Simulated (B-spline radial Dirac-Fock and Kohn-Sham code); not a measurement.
## Ionisation of each subshell: Cl⁶⁺

System: Cl⁶⁺, configuration [Ne] 3s1, inside a Watson sphere of charge -6 and radius 3 Å (a model of the Madelung potential; inside it an electron's potential energy is raised by 28.8 eV); nuclear rms radius 3.3654 fm (A = 35).

Method: Dirac-Fock ΔSCF + Breit + QED. Computed with an atomic code on a B-spline grid. No correlation. Energies are counted from the vacuum level. Subshells whose hole state is unreliable or did not converge are left out.

All terms are in eV, carry their sign (relaxation lowers the binding energy) and add up to the binding energy; ⟨r⟩ is the mean radius of the orbital in the initial state.

| subshell | −ε (Koopmans) | relaxation | Breit | QED | binding energy | ⟨r⟩ (bohr) |
| --- | --- | --- | --- | --- | --- | --- |
| L2 (2p1/2) | 298.8 | -3.86 | -0.17 | 0.01 | 294.8 | 0.400 |
| L3 (2p3/2) | 297.0 | -3.81 | -0.10 | 0.01 | 293.1 | 0.402 |
| M1 (3s) | 84.95 | -0.04 | -0.02 | -0.01 | 84.89 | 1.279 |

Spin-orbit splittings: 2p 1.67 eV.
